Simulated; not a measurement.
A run on C₂H₆Te₂, SMILES `C[Te][Te]C` with other settings.

```yaml
crystal:
  periodic: [false, false, false]
  atoms:
    - {symbol: C, position_ang: [-0.760471, 1.921792, 0.804498]}
    - {symbol: Te, position_ang: [-1.158334, 1.036239, -1.111465]}
    - {symbol: Te, position_ang: [-1.069416, -1.542359, -0.395732]}
    - {symbol: C, position_ang: [1.040064, -1.873868, -0.627222]}
    - {symbol: H, position_ang: [-1.501163, 1.572008, 1.518880]}
    - {symbol: H, position_ang: [0.244446, 1.662045, 1.127092]}
    - {symbol: H, position_ang: [-0.844090, 3.001518, 0.675337]}
    - {symbol: H, position_ang: [1.587294, -1.271613, 0.093344]}
    - {symbol: H, position_ang: [1.330146, -1.623129, -1.644227]}
    - {symbol: H, position_ang: [1.214526, -2.933632, -0.437604]}
basis:
  gaussian: {orbitals: def2-mTZVPP}
total_charge: 1
magnetization: {spin_polarized: true, initial_magnetization: 1}
hamiltonian: {xc: {name: HF}}
output: {forces: true}
```

```sh
$ dft run in.yaml --threads 4 --pin off --events-out ev --progress --plain --max-ram 10444MiB
```

Shortened log:

```
Functional definition: HF
1478 factors; integrals over basis functions are off by at most 1.1e-3 eV
mean field evaluation 1: about -16676.9125 eV, gradient 2.4e1 eV
mean field evaluation 2: about -16676.9169 eV, gradient 2.4e1 eV
mean field evaluation 4: about -16680.2479 eV, gradient 2.3e0 eV
mean field evaluation 8: about -16680.3515 eV, gradient 2.9e-1 eV
mean field evaluation 16: about -16680.7026 eV, gradient 7.8e-1 eV
mean field evaluation 32: about -16678.8233 eV, gradient 5.8e0 eV
mean field evaluation 64: about -16680.7085 eV, gradient 1.7e-1 eV
mean field evaluation 128: about -16680.3503 eV, gradient 2.7e-1 eV
mean field -16680.71096350 eV, -613.0048213167 hartree, gradient 2.4e-5 eV, S^2 0.769862; 7 other end points of the search recorded, 0 dependent functions left out
reference -16680.71096350 eV, -613.0048213167 hartree; 33, 32 occupied and 107, 108 virtual orbitals, 1478 factors
Total energy: -16680.71096350 eV, -613.0048213167 hartree
Atom 0 at    -0.760471     1.921792     0.804498 Å, force     0.026075     0.687405     0.264790 eV/Å
Atom 1 at    -1.158334     1.036239    -1.111465 Å, force     0.060572     0.848381    -0.084328 eV/Å
Atom 2 at    -1.069416    -1.542359    -0.395732 Å, force    -0.387782    -1.206607     0.275539 eV/Å
Atom 3 at     1.040064    -1.873868    -0.627222 Å, force     0.769501     0.275766    -0.143295 eV/Å
Atom 4 at    -1.501163     1.572008     1.518880 Å, force     0.170996    -0.061493    -0.260657 eV/Å
Atom 5 at     0.244446     1.662045     1.127092 Å, force    -0.253001    -0.074237    -0.161230 eV/Å
Atom 6 at    -0.844090     3.001518     0.675337 Å, force     0.042044    -0.355934     0.048504 eV/Å
Atom 7 at     1.587294    -1.271613     0.093344 Å, force    -0.146553    -0.262365    -0.198894 eV/Å
Atom 8 at     1.330146    -1.623129    -1.644227 Å, force    -0.051180    -0.183982     0.309116 eV/Å
Atom 9 at     1.214526    -2.933632    -0.437604 Å, force    -0.230671     0.333067    -0.049546 eV/Å
Dipole moment:     0.356565     0.555072     0.172991 e Å
```

Hardware: 4 threads of an AMD EPYC 7B13 on a shared host. Wall time 11 s, peak host memory 0.49 GiB.
